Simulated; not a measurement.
Exchange energies: the exact (Fock) value of the Kohn-Sham orbitals and density-functional approximations, as 100 (|E| - |E exact|)/|E exact|, negative where the magnitude is too small. Species: Yb [Xe] 4f14 6s2; Mo+ [Kr] 4d5. Calculated with a radial shooting solver on a logarithmic mesh with Libxc functionals: non-relativistic Kohn-Sham, r2SCAN, spin-polarised, spherical densities, point nucleus; meta-GGA in the generalised Kohn-Sham scheme. Every spin shell is full or empty, so the densities are truly spherical. Functionals are evaluated on that one density, not self-consistently.

functional             Yb       Mo+
exact (hartree)  -275.890  -119.755
LDA                 -3.81     -5.23
PBE                 -0.09     -0.44
revPBE              +0.01     -0.28
PW86                -0.06     -0.10
WC                  -0.40     -0.94
G96                 +0.71     +0.32
revTPSS             -0.66     -0.88
SCAN                +0.28     +0.21
TASK                -1.79     -2.34

Of two timed runs behind this, the shorter needed 0.27 s of wall time and the longer 0.44 s, on one thread (processor not recorded).
